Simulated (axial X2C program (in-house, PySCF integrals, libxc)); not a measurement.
# Curves of BrRgBr from open-shell CI on d9 s0 p(π)0

Calculated with an in-house all-electron X2C program for linear molecules (integrals from PySCF): two-component X2C with atomic mean-field Coulomb and Gaunt terms, basis Br dyall-v3z, Rg dyall-v3z (cores contracted in-house). Orbitals come from Hartree–Fock averaged over the configuration Rg d9 s0 p(π)0; CI then distributes these electrons over the d, s, p(π) shells of Rg.

Scan along the symmetric stretch (R is each bond); masses Br 78.918 u, Rg 282 u (mass number), Br 78.918 u. Energies in cm⁻¹ from the lowest point; levels are followed by energy order within each Ω. Lowest level at 2.407 Å: 100% d9.

```json
{"R (Å)": "2.239", "(1)Ω=3/2": "3897", "(1)Ω=5/2": "8722", "(1)Ω=1/2": "10046", "(2)Ω=1/2": "26135", "(2)Ω=3/2": "27605"}
{"R (Å)": "2.323", "(1)Ω=3/2": "493", "(1)Ω=5/2": "3522", "(1)Ω=1/2": "6420", "(2)Ω=1/2": "21681", "(2)Ω=3/2": "22803"}
{"R (Å)": "2.407", "(1)Ω=3/2": "0", "(1)Ω=5/2": "1733", "(1)Ω=1/2": "5586", "(2)Ω=1/2": "20650", "(2)Ω=3/2": "21400"}
{"R (Å)": "2.503", "(1)Ω=3/2": "1732", "(1)Ω=5/2": "2429", "(1)Ω=1/2": "6886", "(2)Ω=1/2": "22144", "(2)Ω=3/2": "22459"}
{"R (Å)": "2.600", "(1)Ω=3/2": "5102", "(1)Ω=5/2": "5095", "(1)Ω=1/2": "9830", "(2)Ω=1/2": "25470", "(2)Ω=3/2": "25401"}
{"R (Å)": "2.708", "(1)Ω=3/2": "9990", "(1)Ω=5/2": "9473", "(1)Ω=1/2": "14286", "(2)Ω=1/2": "30393", "(2)Ω=3/2": "29986"}
{"R (Å)": "2.840", "(1)Ω=3/2": "16745", "(1)Ω=5/2": "15858", "(1)Ω=1/2": "20576", "(2)Ω=1/2": "37211", "(2)Ω=3/2": "36508"}
```

Q: Fit the curves (1)Ω=3/2, (1)Ω=5/2, (1)Ω=1/2, (2)Ω=1/2, (2)Ω=3/2 near their minima.

A: From the open-shell CI curves, Te from the lowest:

```json
{"level": "(1)Ω=3/2", "Te (cm⁻¹)": "0", "Re (Å)": "2.382", "ωe (cm⁻¹)": "253.7"}
{"level": "(1)Ω=5/2", "Te (cm⁻¹)": "1763", "Re (Å)": "2.427", "ωe (cm⁻¹)": "249.6"}
{"level": "(1)Ω=1/2", "Te (cm⁻¹)": "5662", "Re (Å)": "2.397", "ωe (cm⁻¹)": "242.1"}
{"level": "(2)Ω=1/2", "Te (cm⁻¹)": "20726", "Re (Å)": "2.398", "ωe (cm⁻¹)": "263.7"}
{"level": "(2)Ω=3/2", "Te (cm⁻¹)": "21483", "Re (Å)": "2.413", "ωe (cm⁻¹)": "253.9"}
```

Without dynamic correlation distances can be off by several hundredths of an Å (long for ionic bonds, short for multiple bonds) and the wavenumbers are rough.

There is no dynamic correlation: spin–orbit spacings and, for f shells, spacings inside one term are the most reliable numbers, splittings between terms come out too wide, and energies between configurations are not reliable, so the lowest level need not be the ground state of the molecule. For d shells the ligand-field splittings (σ, π, δ) and their order can be off by a thousand cm⁻¹ or more. At most 4 roots were kept for each Ω > 0 (twice that for Ω = 0) within 3.2 eV of the lowest, so higher up levels can be missing between those listed; levels with Ω > 0 are doubly degenerate and listed once, Ω = 0 levels singly. Some active spinors are only partly of the character that their shell is named for, so the shell names and counts are nominal. States that fill the shells left empty in the average are placed too high. The molecule was held linear; bending was not examined.

Time and hardware: 9 timed runs behind this (inputs of 3 atoms) took 17 s to 4.8 min of wall time each (median 25 s), on one thread of Arm Neoverse N1. The hosts were shared with other jobs, which can slow a run.
